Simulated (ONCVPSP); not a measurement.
Plane-wave convergence, ONCV potential for Np

```
Element                 : Np
Generator               : ONCVPSP 4.0.1
Type                    : optimised norm-conserving Vanderbilt (ONCV)
Functional              : PBEsol
Relativity              : scalar-relativistic
Frozen core             : [Xe] 4f14 5d10 6s2
Valence charge          : 13
Reference configuration : 5f4 6p6 6d1 (charge +2)
Partial waves           : s scattering state at 0.15 Ha: rc 3.25 bohr, ncon 4, nbas 9, qcut 1.9 1/bohr, 2 projectors, debl 0.7 Ha; 6p: rc 2.20 bohr, ncon 4, nbas 9, qcut 7.3 1/bohr, 2 projectors, debl 0.7 Ha; 6d: rc 2.95 bohr, ncon 4, nbas 9, qcut 2.8 1/bohr, 2 projectors, debl 0.9 Ha; 5f: rc 1.45 bohr, ncon 5, nbas 9, qcut 11.4 1/bohr, 2 projectors, debl 0.9 Ha
Local potential         : polynomial inside 1.30 bohr (lpopt 5, dvloc0 0 Ha)
Core correction         : polynomial model core, fcfact 0.4
```

In the s channel the program set the typed energies aside and used 0.050, 0.750 Ha. In the p channel the program set the typed energies aside and used -1.370, 0.250 Ha.

**Question.** For each optimised wave give the share of its norm inside rc, the residual kinetic energy above qcut (Ha) and the cutoffs (Ha) for errors of 10, 1, 0.1 and 0.01 mHa per electron.

**Answer.**

```
         wave  norm inside rc  residual KE  10 mHa  1 mHa  0.1 mHa  0.01 mHa
s projector 1           0.228      1.4e-02     1.9   12.2     22.2      26.4
s projector 2           0.138      9.4e-02     3.4    8.7     20.8      24.9
           6p           0.795      1.1e-08    11.2   15.4     18.5      21.2
p projector 2           0.062      1.5e-08     9.3   14.3     18.0      21.0
           6d           0.662      4.7e-03     3.5    7.2     31.0      36.5
d projector 2           0.110      7.8e-03     3.7    5.4     10.1      30.0
           5f           0.633      1.2e-05    43.4   52.4     59.0      65.9
f projector 2           0.084      4.4e-06    37.2   47.9     56.2      62.8
```

The occupied waves need 52 Ha and 59 Ha for 1 and 0.1 mHa. Note: ghosts flagged at negative energy: s at -222.5 eV (a further GHOST(-) flag falls on a real empty level of the atom); GHOST(+) flagged for p at 23.8 eV, d at 412.7 eV. A true bound ghost makes a file unfit for plane-wave use. 3 of 4 tests not solved or not reliable.

The ONCVPSP run behind this took 7.5 s (wall time) on one thread (processor not recorded).
